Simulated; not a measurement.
Basis-set extrapolation for C₇H₁₄ (`C=C(C)CC(C)C`) (PBE0-D4/def2-TZVP geometry, frozen core). Multiplicity 1, RHF reference.

```csv
,def2-TZVPP,def2-QZVPP
HF,-273.313555,-273.326281
MP2 correlation,-1.211890,-1.286655
CCSD(T) correlation,-1.337275,not run
```

Energies in hartree. Use E(X) = E(∞) + A·exp(−7.88·√X) for Hartree–Fock and E(X) = E(∞) + B·X^(−2.97) for correlation, with X = 3 and 4, and add CCSD(T) minus MP2 of the smaller set to the MP2 limit.

Problem. What is the CCSD(T) energy at the basis-set limit?

Solution. HF limit: -273.326281 + (-0.012726) × 0.13774 = -273.32803. MP2 limit: -1.286655 + (-0.074765) × 0.74074 = -1.34204. Higher-order term: -1.337275 − (-1.211890) = -0.12539. Total: -274.79546 hartree, 379.7 kJ/mol below CCSD(T)/def2-TZVPP.

Wall time of a run on this molecule: PBE0-D4/def2-TZVP relaxation, 35 s. It ran on one NVIDIA H100 GPU, with 2 threads of AMD EPYC 7R13. Shared host and GPU; development build.
